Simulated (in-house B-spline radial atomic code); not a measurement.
A run on the aluminium ion Al⁺ (an excited or competing configuration) that did not converge. Method: non-relativistic r2SCAN, spin-polarised, spherical fractional occupations, point nucleus; computed with a B-spline radial code for spherical atoms.

Command:
```bash
python run_scf.py task.json out
```
Settings:
```
Z                13
configuration    [He] 2s1 2p6 3s2 4s1
hamiltonian      nr
method           r2scan
spin_polarised   True
```

First and last ten iterations of the last attempt (damped for 15 steps, keeping 80 % of the old Fock matrix, then DIIS):
```
 iter        energy (Eh)    residual
    1        -237.527398    2.37e-02
    2        -237.529500    1.39e-03
    3        -237.529505    1.14e-03
    4        -237.529509    9.30e-04
    5        -237.529511    7.62e-04
    6        -237.529513    6.24e-04
    7        -237.529514    5.12e-04
    8        -237.529514    4.20e-04
    9        -237.529515    3.44e-04
   10        -237.529515    2.83e-04
  111        -237.529516    5.47e-07
  112        -237.529516    6.09e-06
  113        -237.529516    5.59e-06
  114        -237.529516    5.54e-06
  115        -237.529516    5.47e-07
  116        -237.529516    5.47e-07
  117        -237.529516    5.52e-06
  118        -237.529516    5.47e-07
  119        -237.529516    5.47e-07
  120        -237.529516    5.47e-07
 not converged after 120 iterations
```

The smallest residual met was 5.5e-07; the threshold is about 1e-07. Over the last five steps the energy moves by less than 1e-08 hartree, but the orbitals didn't meet the threshold. Cost of the run: 1.3 s on 1 thread of Arm Neoverse V1 (shared host).
